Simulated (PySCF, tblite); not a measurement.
## Complex of carbon disulfide and hydrogen bromide

A gas-phase complex of carbon disulfide and hydrogen bromide; neutral, singlet. The structure comes from a short search (6 tight-binding starts) and was relaxed by PBE0-D3(BJ)/def2-SVPD; another way of binding may lie lower. Frequencies by PBE0-D3(BJ)/def2-SVPD show no clear imaginary mode.

Parts: 1 = carbon disulfide (S=C=S), atoms 1–3; 2 = hydrogen bromide (Br), atoms 4–5.

```xyz
5

S    -1.487   -0.174   -0.016
C     0.074   -0.150   -0.043
S     1.625   -0.115   -0.067
Br   -1.220    3.734    0.572
H    -1.382    2.326    0.370
```
Atom numbers follow the order of the file, from 1.

| contact | kind (by geometry) | distance (Å) | angle (°) |
| --- | --- | --- | --- |
| H5···S1 | hydrogen bond | 2.531 | 176 |

Interaction energies are complex less parts, with the parts frozen as they stand in it; counterpoise-corrected, in kcal/mol (PySCF).

Question: How strongly do the parts interact, level by level?

Answer: 
```
                  level  interaction  superposition error removed
wB97M-D3(BJ)/def2-TZVPD        -1.44                        -0.12
 PBE0-D3(BJ)/def2-TZVPD        -2.06                        -0.13
     RI-MP2/aug-cc-pVTZ        -2.22                        -0.94
```

Question: What holds them together? Decompose the wB97M-D3(BJ)/def2-TZVPD energy: frozen parts, their antisymmetrised product, then relaxation.

Answer: electrostatic -2.1, Pauli repulsion +4.4, orbital relaxation -2.6, dispersion correction -1.2 kcal/mol, which sum to the value before the counterpoise correction; the Pauli term holds the exchange-correlation of the frozen density too. Of the attraction, 43 % is orbital relaxation, 36 % is electrostatic, 21 % is dispersion correction.

The parts were also relaxed and run alone, at the levels used for the complex: vibrations by PBE0-D3(BJ)/def2-SVPD; shieldings by PBE0/pcSseg-2.

Values alone: Br4–H5 bond (Å): 1.424; stretch carried by H5 (cm⁻¹, harmonic): 2682; its infrared intensity (km/mol): 15; shielding of H5 (ppm): 30.82; shielding of S1 (ppm): 501.7; shielding of Br4 (ppm): 2589.3.

Question: What does binding change?

Answer: 
| property | alone | in the complex | change |
| --- | --- | --- | --- |
| Br4–H5 bond (Å) | 1.424 | 1.432 | +0.008 |
| stretch carried by H5 (cm⁻¹, harmonic) | 2682 | 2575 | -108 |
| its infrared intensity (km/mol) | 15 | 318 |  |
| shielding of H5 (ppm) | 30.82 | 28.85 | -1.96 |
| shielding of S1 (ppm) | 501.7 | 498.5 | -3.2 |
| shielding of Br4 (ppm) | 2589.3 | 2571.8 | -17.5 |

Question: What are the binding energy from relaxed parts (wB97M-D3(BJ)/def2-TZVPD), and ΔH and ΔG of association at 298.15 K and 1 atm?

Answer: -1.36 kcal/mol, -0.62 with zero-point energy; ΔH -0.8 and ΔG +5.2 kcal/mol, from harmonic vibrations by PBE0-D3(BJ)/def2-SVPD with low modes damped.

Shieldings and excitations lack spin-orbit coupling, which matters at and next to atoms heavier than Zn.

Cost: 6 timed runs behind this (inputs of 5 atoms) needed 6.1 s to 3.9 min of wall time each (median 26 s), on one thread of AMD EPYC 7R43. For example: PBE0/pcSseg-2 NMR shielding in PySCF, 32 s. The hosts were shared, so the times are rough.
